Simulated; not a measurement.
Values are calculated unless marked as measured or tabulated.
All-electron atom: the bromine ion Br+ in [Ar] 3d10 4s2 4p(up 2.25, down 1.75) (fractional occupations, a model configuration). Level of theory: non-relativistic Kohn-Sham, PBE, spin-polarised, spherical densities, point nucleus (a radial shooting solver on a logarithmic mesh with Libxc functionals).

Radial electron density D(r) = 4 pi r^2 rho(r):

r (bohr),D(r) (e/bohr),spin D(r)
0.00246,1.895,-0.00000620
0.003204,3.050,-0.00000957
0.004205,4.899,-0.0000142
0.005475,7.600,-0.0000187
0.007187,11.62,-0.0000189
0.009358,16.93,-0.00000209
0.01228,23.80,0.0000685
0.01599,31.21,0.000272
0.02099,38.18,0.000810
0.02734,42.30,0.00201
0.03588,42.19,0.00457
0.04672,38.55,0.00902
0.06084,35.40,0.0156
0.07986,37.88,0.0226
0.104,45.85,0.0245
0.1365,51.15,0.0158
0.1777,45.05,0.00115
0.2333,32.42,0.00108
0.3038,28.36,0.0308
0.3987,33.67,0.0604
0.5192,33.24,0.0386
0.6815,21.76,-0.00240
0.8874,10.30,0.0437
1.165,5.416,0.195
1.517,4.440,0.314
1.975,3.203,0.278
2.592,1.462,0.139
3.375,0.4123,0.0396
4.43,0.06212,0.00562
5.769,0.004710,0.000361

D(r) has 3 maxima, at r = 0.0311, 0.136, 0.453 bohr, and minima at 0.0638, 0.290 bohr, inside which lie 2.08, 11.08 electrons.

The run behind this took 0.12 s of wall time on one thread (processor not recorded).
